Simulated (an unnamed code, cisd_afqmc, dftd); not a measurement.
System: NS, charge 0, doublet. NS (SMILES [N]=S, doublet).
B3LYP-D3(BJ)/def2-TZVP minimum from the unnamed code:
```xyz
2

N      0.0000     0.0000    -1.0378
S      0.0000     0.0000     0.4540
```
Charge 0, spin multiplicity 2.

Quantity: enthalpy of formation at 298 K (by atomisation, with harmonic B3LYP-D3(BJ) thermal terms and the atoms' measured values of the G2/97 table; no spin-orbit terms), in kJ/mol. Radicals and triplets start from unrestricted determinants; spin-orbit coupling is neglected. Correlated methods leave the cores frozen. Rows without X2C or -DK are non-relativistic. The Monte Carlo rows (phaseless AFQMC, CISD trial, step 0.005/hartree) carry one-sigma bars that omit the constraint's bias. Outlying blocks are dropped, and bars are widened where a walk drifts. Over all cases where full CI ran beside it in this data, AFQMC minus full CI had a median of +0.1 mEh and passed +0.4 mEh in a tenth of the cases. CBS(X,Y): correlation extrapolated as X^-3, Hartree-Fock from the larger set (Q,5: extrapolated as (X+1)exp(-9√X)). A bracket is a step between two methods taken in the basis named. The functionals are non-relativistic, so their misses hold any scalar relativity. Double hybrids freeze cores in their MP2 part. 'core' is core correlation in cc-pwCVTZ (1s frozen past Ne), 'X2C' scalar relativity in cc-pVTZ-DK, both at CCSD(T). The UHF reference of NS ([N]=S, doublet) is spin-contaminated (<S^2> up to 0.24 over the pure value in the sets run).

```json
[
 {"level": "HF/cc-pV(5+d)Z", "program": "unnamed code", "enthalpy of formation at 298 K (kJ/mol)": "643.9", "difference against the last row": "370.2"},
 {"level": "PBE-D4/def2-TZVPD", "program": "unnamed code + dftd4", "enthalpy of formation at 298 K (kJ/mol)": "212.2", "difference against the last row": "-61.5"},
 {"level": "r2SCAN-D4/def2-TZVPD", "program": "unnamed code + dftd4", "enthalpy of formation at 298 K (kJ/mol)": "279.3", "difference against the last row": "5.6"},
 {"level": "B2PLYP-D3(BJ)/def2-TZVPD", "program": "unnamed code + dftd3", "enthalpy of formation at 298 K (kJ/mol)": "276.3", "difference against the last row": "2.6"},
 {"level": "MP2/cc-pV(Q+d)Z", "program": "unnamed code", "enthalpy of formation at 298 K (kJ/mol)": "315.8", "difference against the last row": "42.1"},
 {"level": "MP2/CBS(cc-pV(Q+d)Z,cc-pV(5+d)Z)", "program": "unnamed code", "enthalpy of formation at 298 K (kJ/mol)": "296.9", "difference against the last row": "23.2"},
 {"level": "CCSD(T)/CBS(cc-pV(T+d)Z,cc-pV(Q+d)Z)", "program": "unnamed code", "enthalpy of formation at 298 K (kJ/mol)": "284.7", "difference against the last row": "11.0"},
 {"level": "CCSDTQ/cc-pV(D+d)Z", "program": "unnamed code", "enthalpy of formation at 298 K (kJ/mol)": "377.2", "difference against the last row": "103.5"},
 {"level": "AFQMC/CISD/cc-pV(D+d)Z", "program": "cisd_afqmc", "enthalpy of formation at 298 K (kJ/mol)": "380.4 ± 1.1", "difference against the last row": "106.7"},
 {"level": "CCSD(T)/CBS(cc-pV(Q+d)Z,cc-pV(5+d)Z) + [CCSDT(Q) - CCSD(T)]/cc-pV(T+d)Z + core + X2C", "program": "unnamed code", "enthalpy of formation at 298 K (kJ/mol)": "273.0", "difference against the last row": "-0.7"},
 {"level": "CCSD(T)/CBS(cc-pV(Q+d)Z,cc-pV(5+d)Z) + [CCSDT(Q) - CCSD(T)]/cc-pV(Q+d)Z + [CCSDTQ - CCSDT(Q)]/cc-pV(D+d)Z + core + X2C", "program": "unnamed code", "enthalpy of formation at 298 K (kJ/mol)": "273.7", "difference against the last row": "0.0"}
]
```
